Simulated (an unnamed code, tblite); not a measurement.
Isomers of Te3Pb3⁻ (doublet), found by a short tight-binding search and relaxed with PBE-D4/def2-SVP in the unnamed code.

In the def2 sets Pb, Te take a core potential; there is no spin–orbit coupling. The xTB rows come from tblite.

Other spin states weren't relaxed.

A:

Cartesian coordinates in Å:
```
Pb -0.197 -0.493 -2.270
Pb 2.107 0.938 -0.336
Pb -1.243 -0.041 1.510
Te -1.627 -2.272 -0.484
Te 1.668 -0.222 2.283
Te -0.709 2.089 -0.703
```

B:

```xyz
6

Pb    0.902    1.294    1.767
Pb    0.557   -2.506   -1.015
Pb   -0.538    2.087   -0.983
Te   -2.012    1.098    1.371
Te    1.616   -1.576    1.474
Te   -0.526   -0.397   -2.614
```

Question: Estimate their order by electronic energy at PBE0-D4/def2-TZVPD, counted from the lowest.

Answer: A (0.00) < B (0.50), in eV.

Question: Do the other levels pick the same lowest one?

Answer: All that were run do. Energies above each level's lowest (eV):

| level | A | B |
| --- | --- | --- |
| GFN1-xTB | 0.00 | 0.68 |
| GFN2-xTB | 0.00 | 0.50 |
| PBE-D4/def2-TZVPD | 0.00 | 0.47 |
| r2SCAN-D4/def2-TZVPD | 0.00 | 0.46 |
| PBE0-D4/def2-TZVPD | 0.00 | 0.50 |
Point groups (tolerance 0.1 Å): A Cs, B Cs. Lower isomers may exist.
